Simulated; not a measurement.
Species: Lr IV. Configuration: [Hg] 5f14 6p5 7p1 (not the ground configuration).

All-electron calculation, scalar-relativistic Kohn-Sham, exchange-only PBE, spin-polarised, spherical densities, finite nucleus; open shells are filled with parallel spins first (spin-orbit coupling, left out, can overturn this in heavy ions); Fermi nuclear charge, rms radius 5.95 fm (estimated from 0.836 A^(1/3) + 0.57 fm). Program: a radial shooting solver on a logarithmic mesh with Libxc functionals.

Energy parts (eV):
| part | energy |
|---|---|
| total | -1019951.75 |
| kinetic | 1268062.91 |
| electron-nucleus | -2642299.62 |
| Hartree | 369914.98 |
| exchange | -15630.02 |

Orbitals (lengths in bohr, moments of r in powers of bohr; <r^-3> diverges for s and p1/2):
orbital  occ.  eigenvalue (eV)   <1/r>      <r>  <r^-3>
1s up       1        -153781.5   153.0  0.01143       -
1s down     1        -153781.4   153.0  0.01143       -
2s up       1        -30115.88   36.15  0.04790       -
2s down     1        -30115.85   36.15  0.04790       -
2p up       3        -23862.21   27.99  0.04633   78120
2p down     3        -23862.16   27.99  0.04633   78120
3s up       1        -7890.337   13.14   0.1241       -
3s down     1        -7890.309   13.14   0.1241       -
3p up       3        -6197.106   10.90   0.1312   19830
3p down     3        -6197.077   10.90   0.1312   19830
3d up       5        -4978.853   9.952   0.1201    1956
3d down     5        -4978.823   9.952   0.1201    1956
4s up       1        -2158.989   5.761   0.2658       -
4s down     1        -2158.936   5.761   0.2658       -
4p up       3        -1608.711   4.888   0.2917    5528
4p down     3        -1608.654   4.888   0.2917    5528
4d up       5        -1144.386   4.402   0.3012   507.7
4d down     5        -1144.325   4.402   0.3012   507.7
4f up       7        -683.9340   4.060   0.2897   117.9
4f down     7        -683.8785   4.060   0.2897   117.9
5s up       1        -528.7248   2.685   0.5353       -
5s down     1        -528.6158   2.685   0.5353       -
5p up       3        -350.6036   2.259   0.6105    1464
5p down     3        -350.5121   2.259   0.6104    1464
5d up       5        -189.3515   1.902   0.7023   113.7
5d down     5        -189.2090   1.903   0.7017   113.8
6s up       1        -102.0384   1.143    1.166       -
6s down     1        -101.2154   1.146    1.164       -
6p up       3         -60.3622  0.8808    1.466   229.7
6p down     2         -59.3188  0.8825    1.464   231.1
5f up       7         -42.9840   1.358   0.9738   14.93
5f down     7         -42.5194   1.365   0.9678   15.09
7p up       1         -20.0750  0.3583    3.505   38.10

The highest occupied level is 7p up at -20.075 eV. The spin density at the nucleus is -33.79 e/bohr^3 (1s -4.72, 2s 1.83, 3s 2.34, 4s 0.34, 5s 3.96, 6s -37.54). Summed over all electrons, <r^2> = 56.79 bohr^2, which gives a Langevin (diamagnetic) susceptibility term of -45 x 10^-6 cm^3/mol. The electron density at the nucleus is 1.782e+07 e/bohr^3 (large components only). The density falls to 0.001 e/bohr^3 at r = 4.35 bohr. Spin moment in Bohr magnetons: 2.

Timing: the run behind this needed 0.46 s (wall time) on one thread (processor not recorded).
